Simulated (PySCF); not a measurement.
These 3 structures share the formula C4H14InN. Theory: PBE0-D3(BJ)/def2-SVP geometry optimisation, gas phase, def2 core potentials past Kr (PySCF). One conformer each; no zero-point energy, no entropy. No frequencies were run at this level. Point groups hold within 0.08 Å.

Task: Order them by energy at this level, lowest first, and give relative energies in kJ/mol.
A. In(NMe2Et)H3, `[H][In]([H])([H])<-[N](C)(C)CC`
B. In(NH2Me)Me3 (`C[NH2]->[In]([CH3])([CH3])[CH3]`)
C. In(NH2tBu)H3 (`[H][In]([H])([H])<-[NH2]C(C)(C)C`)

Result: C (0.0), B (8.1), A (61.5).

Neighbours about 10 kJ/mol apart or less ([H][In]([H])([H])<-[NH2]C(C)(C)C and C[NH2]->[In]([CH3])([CH3])[CH3]) can change places with a better method, another conformer or zero-point energy.

| SMILES | E (Eh) | E rel (kJ/mol) | dipole (D) | point group | A, B, C (MHz) |
| --- | --- | --- | --- | --- | --- |
| [H][In]([H])([H])<-[NH2]C(C)(C)C | -405.31646 | 0.0 | 5.09 | near Cs | 4158, 774.7, 773.4 |
| C[NH2]->[In]([CH3])([CH3])[CH3] | -405.31337 | 8.1 | 4.27 | near Cs | 2125, 1400, 1385 |
| [H][In]([H])([H])<-[N](C)(C)CC | -405.29304 | 61.5 | 4.43 | C1 | 2669, 1201, 1022 |

Task: How do the relative energies change in single points at KT2/pcSseg-1 (def2-TZVP on In) (no added dispersion term) on the same geometries?

Result: 
```tsv
SMILES	PBE0-D3(BJ)/def2-SVP (kJ/mol)	KT2/pcSseg-1 (def2-TZVP on In) (kJ/mol)	shift
[H][In]([H])([H])<-[NH2]C(C)(C)C	0.0	3.6	+3.6
C[NH2]->[In]([CH3])([CH3])[CH3]	8.1	0.0	-8.1
[H][In]([H])([H])<-[N](C)(C)CC	61.5	58.5	-3.0
```

Each column counts from its own lowest isomer. C[NH2]->[In]([CH3])([CH3])[CH3] becomes the lowest; the largest shift is 8.1 kJ/mol.

Wall-clock times with 20 atoms in the input: KT2/pcSseg-1 In:def2-TZVP NMR shielding (3 runs), 41 to 61 s each; PBE0-D3(BJ)/def2-SVP geometry optimisation (3 runs), 99 s to 3.3 min each. They ran on one thread of Arm Neoverse V1 or Arm Neoverse V2. The times give a sense of scale, and aren't a controlled comparison. The hosts were shared with other jobs, which can slow a run.
